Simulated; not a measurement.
**Molecular dynamics, step by step**

CAgS$_{2}$ (charge +1), closed shell, PBE0-D4/def2-SVP. Settings (timestep in fs, temperature in K; T counts 6 degrees of freedom):

```yaml
hamiltonian: {xc: pbe0, dispersion: d4}
md: {n_steps: 60, timestep: 0.5, temperature: 1000, ensemble: nvt_nose_hoover, seed: 575, initial_velocities: maxwell_boltzmann}
```

Start:

| atom | x (Å) | y (Å) | z (Å) |
| --- | --- | --- | --- |
| Ag1 | -0.0501 | -0.1576 | -2.3536 |
| S2 | 0.3728 | 1.2086 | 1.7412 |
| C3 | 0.0298 | 0.0952 | 0.7658 |
| S4 | -0.3525 | -1.1462 | -0.1534 |

| step | time (fs) | potential energy less the start (meV) | kinetic energy (meV) | T (K) |
| --- | --- | --- | --- | --- |
| 0 | 0.00 | 0.0 | 258.5 | 1000 |
| 4 | 2.00 | 10.9 | 247.7 | 958 |
| 8 | 4.00 | 28.4 | 230.2 | 891 |
| 12 | 6.00 | 43.1 | 215.5 | 834 |
| 16 | 8.00 | 57.3 | 201.4 | 779 |
| 20 | 10.00 | 79.6 | 179.2 | 693 |
| 24 | 12.00 | 111.6 | 147.3 | 570 |
| 28 | 14.00 | 144.3 | 114.7 | 444 |
| 32 | 16.00 | 167.3 | 91.9 | 356 |
| 36 | 18.00 | 178.0 | 81.3 | 315 |
| 40 | 20.00 | 181.6 | 77.9 | 301 |
| 44 | 22.00 | 183.4 | 76.4 | 295 |
| 48 | 24.00 | 181.8 | 78.3 | 303 |
| 52 | 26.00 | 169.8 | 90.6 | 351 |
| 56 | 28.00 | 144.7 | 116.3 | 450 |
| 60 | 30.00 | 113.9 | 147.7 | 571 |

Step 24, positions (Å) and forces (eV/Å):

| atom | x | y | z | Fx | Fy | Fz |
| --- | --- | --- | --- | --- | --- | --- |
| Ag1 | -0.047 | -0.148 | -2.333 | 0.039 | 0.048 | -0.299 |
| S2 | 0.344 | 1.218 | 1.695 | 0.487 | -0.503 | -0.464 |
| C3 | 0.179 | 0.053 | 0.698 | -0.887 | 0.824 | 0.884 |
| S4 | -0.388 | -1.173 | -0.152 | 0.362 | -0.369 | -0.122 |

Step 32, positions (Å) and forces (eV/Å):

```
atom       x       y       z      Fx      Fy      Fz
 Ag1  -0.046  -0.144  -2.326   0.037   0.035  -0.298
  S2   0.339   1.222   1.680   0.556  -0.899  -0.801
  C3   0.208   0.040   0.680  -1.077   1.169   1.215
  S4  -0.397  -1.184  -0.151   0.484  -0.305  -0.116
```

Step 56, positions (Å) and forces (eV/Å):

| atom | x | y | z | Fx | Fy | Fz |
| --- | --- | --- | --- | --- | --- | --- |
| Ag1 | -0.043 | -0.133 | -2.310 | 0.018 | -0.012 | -0.247 |
| S2 | 0.342 | 1.220 | 1.622 | 0.705 | 0.609 | 0.495 |
| C3 | 0.192 | 0.039 | 0.681 | -1.448 | -0.891 | -0.457 |
| S4 | -0.405 | -1.217 | -0.148 | 0.725 | 0.294 | 0.209 |

Last step (60):

```
4
angstrom
Ag -0.0427 -0.1317 -2.3078
S 0.3450 1.2205 1.6131
C 0.1719 0.0316 0.6782
S -0.4028 -1.2216 -0.1467
```

The run took about 110 s on 4 CPU threads of an Arm Neoverse N1 (shared host).
